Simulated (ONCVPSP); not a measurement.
## astatine, ONCV: configuration errors across variants

astatine, optimised norm-conserving Vanderbilt (ONCV), made with ONCVPSP 4.0.1 (Wu-Cohen, scalar-relativistic). Core [Xe] 4f14, reference 5d10 6s2 6p5. Waves: 6s: rc 1.85 bohr, ncon 3, nbas 7, qcut 3.8 1/bohr, local; 6p: rc 1.85 bohr, ncon 4, nbas 8, qcut 4.7 1/bohr, 1 projector; 5d: rc 1.85 bohr, ncon 4, nbas 9, qcut 8.2 1/bohr, 1 projector. Local part: the s channel. Core correction: Teter function, fcfact 5.5, rcfact 1.3.

All-electron excitation energies from the reference (eV): (1) 5d10 6s2 6p4 10.525; (2) 5d10 6s2 6p3 29.297; (3) 5d10 6s2 6p2 57.021; (4) 5d9 6s2 6p6 34.683.

Errors AE − PS in meV (a dash: test not solved or not reliable):

```csv
change,(1),(2),(3),(4),bound ghosts,GHOST(+) flags above zero
base,-3.3,-4.5,-3.8,-242,none,none
"core correction Teter function, fcfact 5.5, rcfact 0.94",-3.3,-4.4,-3.3,-212,none,none
"core correction Teter function, fcfact 5.5, rcfact 1.1",-3.3,-4.4,-3.6,-224,none,none
"core correction Teter function, fcfact 5.5, rcfact 1.22",-3.3,-4.5,-3.8,-235,none,none
"core correction Teter function, fcfact 5.5, rcfact 1.4",-3.3,-4.4,-3.3,-251,none,none
"core correction Teter function, fcfact 5.5, rcfact 1.66",-3.0,-2.8,+1.1,-267,none,none
"core correction Teter function, fcfact 5.5, rcfact 1.78",-2.5,-1.3,+1.6,-275,none,none
"core correction Teter function, fcfact 5.5, rcfact 1.9",-1.9,-0.8,-11,-283,none,none
"core correction Teter function, fcfact 5.5, rcfact 2.02",-1.6,-6.2,-63,-294,none,none
```

Problem. Give the same row for: core correction Teter function, fcfact 5.5, rcfact 1.46.

Solution. -3.3, -4.2, -2.7, -255; bound ghosts: none; GHOST(+) flags above zero: none.

Timing: 10 timed runs behind this took 4.2 to 4.4 s of wall time each (median 4.3 s), on one thread (processor not recorded).
